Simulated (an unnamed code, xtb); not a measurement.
One start, two levels: Al(Me)2(OSiH3) (intended: SMILES [CH3][Al]([CH3])[O][SiH3]), all coordinates scaled by 0.88.

```xyz
14

Al    -0.3429     0.3084     0.2233
C     -1.5355     1.1362    -0.7599
H     -1.1402     1.8114    -1.3225
H     -2.1981     1.5760    -0.2202
H     -1.9979     0.5328    -1.3510
C     -0.1121     0.4310     1.9577
H      0.6844    -0.0362     2.2318
H     -0.8437     0.0555     2.4562
H     -0.0285     1.3416     2.2538
O      0.5935    -0.6041    -0.4828
Si     1.5396    -1.4660    -1.1195
H      2.2453    -2.0172    -0.1912
H      2.2640    -0.7279    -1.8892
H      0.8719    -2.3417    -1.7864
```
Charge 0, spin multiplicity 1.

With GFN2-xTB in xtb the first stationary point (very flat minimum (lowest mode 9i cm⁻¹; its symmetry is not resolved)) lies 159.8 kcal/mol below the start; the intended bonds are there; point group C1.

Task: What does PBE0/def2-TZVP, restricted (unnamed code) give from the same start?

Result: The same connectivity: the first stationary point (very flat minimum (lowest mode 13 cm⁻¹; its symmetry is not resolved)) lies 152.3 kcal/mol below the start; the intended bonds are there; point group C1.
Bond lengths (Å): Al1–C2 1.947, Al1–C6 1.948, Al1–O10 1.694, C2–H3 1.095, C2–H4 1.093, C2–H5 1.095, C6–H7 1.092, C6–H8 1.096, C6–H9 1.095, O10–Si11 1.619, Si11–H12 1.490, Si11–H13 1.489, Si11–H14 1.489; angles (°): C2–Al1–C6 124.5, C2–Al1–O10 116.9, C6–Al1–O10 118.6, Al1–C2–H3 110.8, Al1–C2–H4 112.7, Al1–C2–H5 111.0, H3–C2–H4 107.7, H3–C2–H5 106.3, H4–C2–H5 107.9, Al1–C6–H7 112.7, Al1–C6–H8 110.8, Al1–C6–H9 111.1, H7–C6–H8 107.7, H7–C6–H9 108.0 (the first ones only).  Bonds are judged by distance (1.2 times the sum of covalent radii, 1.32 for bridging hydrogen, 1.5 where pieces are held stiffly; atoms across a flat four-ring of two O, N, S or halogen bridges, and doubly bridged s-block atoms, are not joined).
